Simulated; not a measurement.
Results of a calculation; reference values are marked as such.
The lawrencium ion Lr4+, configuration [Rn] 5f12.75 7s0.25 (fractional occupations, a model configuration). Level of theory: Dirac Kohn-Sham, XLYP, spin-unpolarised, spherical densities, point nucleus; open shells are shared between the two j in proportion to 2j + 1 (a radial shooting solver on a logarithmic mesh with Libxc functionals).

Unscreened Slater integrals over Kohn-Sham orbitals (eV). Large and small components are both included.

| integral | value |
|---|---|
| F0(7s1/2,7s1/2) | 9.3223 |
| F0(7s1/2,5f7/2) | 11.691 |
| G3(7s1/2,5f7/2) | 0.71817 |
| F0(7s1/2,5f5/2) | 11.723 |
| G3(7s1/2,5f5/2) | 0.68775 |
| F0(7s1/2,6p3/2) | 11.025 |
| G1(7s1/2,6p3/2) | 1.6906 |
| F0(5f7/2,5f7/2) | 25.678 |
| F2(5f7/2,5f7/2) | 12.832 |
| F4(5f7/2,5f7/2) | 8.4242 |
| F6(5f7/2,5f7/2) | 6.2049 |
| F0(5f7/2,5f5/2) | 26.022 |
| F2(5f7/2,5f5/2) | 13.006 |
| F4(5f7/2,5f5/2) | 8.5428 |
| G2(5f7/2,5f5/2) | 12.980 |
| G4(5f7/2,5f5/2) | 8.5287 |
| G6(5f7/2,5f5/2) | 6.2844 |
| F0(5f7/2,6p3/2) | 18.862 |
| F2(5f7/2,6p3/2) | 7.8100 |
| G2(5f7/2,6p3/2) | 4.4184 |
| G4(5f7/2,6p3/2) | 3.3690 |
| F0(5f5/2,5f5/2) | 26.379 |
| F2(5f5/2,5f5/2) | 13.200 |
| F4(5f5/2,5f5/2) | 8.6772 |
| F0(5f5/2,6p3/2) | 18.978 |
| F2(5f5/2,6p3/2) | 7.7013 |
| G2(5f5/2,6p3/2) | 4.1758 |
| G4(5f5/2,6p3/2) | 3.2123 |
| F0(6p3/2,6p3/2) | 16.264 |
| F2(6p3/2,6p3/2) | 8.9399 |

The calculation behind this took 0.25 s (wall time) on one thread (processor not recorded).
